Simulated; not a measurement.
Reactions of C$_{2}$H$_{6}$AlNSe (`[CH3][AlH][C](=N)[SeH]`).

Gas-phase electronic energies from the program, PBE0-D4/def2-TZVP geometries. CCSD(T)/CBS adds triple-zeta CCSD(T) − MP2 to the extrapolated MP2 energy (def2 sets, frozen cores). This one scheme is used for every species. DFT in def2-TZVPP. B3LYP here is the variant with VWN-RPA as its local correlation; programs differ in this. For Ga, Ge, Se outer-core shells are correlated without core-valence functions, which leaves a few kJ/mol of doubt a bond. Scalar relativity is left out up to krypton. One conformer a species, not always the lowest. Close contacts that the SMILES don't draw, and that count in the energies: S···Al 2.56 Å in `[CH3][AlH][O]CS`.

| reaction | B3LYP-D4 (kJ/mol) | B2PLYP (kJ/mol) |
| --- | --- | --- |
| `[CH3][AlH][C](=N)[SeH]` + `C[O][GeH]([OH])[Cl]` → `C[O][GeH]([Cl])[SeH]` + `[CH3][AlH][C](=N)O` | -34 | -30 |
| `[CH3][AlH][C](=N)[SeH]` + `[F][GaH2]` → `[F][GaH][SeH]` + `[CH3][AlH][CH]=N` | -104 | -110 |
| `[CH3][AlH][C](=N)[SeH]` + `O[SiH2]O` → `[CH3][AlH][O][SiH2]O` + `N=C[SeH]` | -154 | -158 |
| `[CH3][AlH][C](=N)[SeH]` + `OCS` → `[CH3][AlH][O]CS` + `N=C[SeH]` | -154 | -155 |
| `[CH3][AlH][C](=N)[SeH]` + `[SeH][SiH]([SeH])[SeH]` → `[SeH][Si]([SeH])([SeH])[SeH]` + `[CH3][AlH][CH]=N` | -63 | -61 |
| `[CH3][AlH][C](=N)[SeH]` + `C[SiH](F)Cl` → `C[Si](F)(Cl)[SeH]` + `[CH3][AlH][CH]=N` | -61 | -61 |
| `[CH3][AlH][C](=N)[SeH]` + `O[SiH]1CN1` → `O[Si]1([SeH])CN1` + `[CH3][AlH][CH]=N` | -56 | -57 |
| `[CH3][AlH][C](=N)[SeH]` + ethane → `C[CH2][AlH][CH3]` + `N=C[SeH]` | 33 | 31 |
| `[CH3][AlH][C](=N)[SeH]` + `[Cl][GaH][Cl]` → `[Cl][Ga]([Cl])[SeH]` + `[CH3][AlH][CH]=N` | -98 | -102 |

Problem. Give the CCSD(T)/CBS values in the same order. (An estimate is asked.)

Solution. The calculation gave: -28, -113, -151, -151, -69, -68, -63, 33, -105 kJ/mol.

Largest T1 diagnostic: 0.014, for `[F][GaH2]`.

Wall-clock times of runs on species here (4 to 13 atoms): PBE0-D4/def2-TZVPP single point (22 runs), 0.65 to 8.5 s each on 2 to 4 threads, plus one NVIDIA H100 GPU for one of the runs; PBE0-D4/def2-TZVP vibrational analysis (17 runs), 20 s to 5.4 min each on 2 to 4 threads, plus one NVIDIA H100 GPU for one of the runs. They ran on various AMD EPYC, Arm Neoverse and Intel Xeon processors (where recorded). Some hosts and some GPUs were shared with other jobs. The program was a development build.
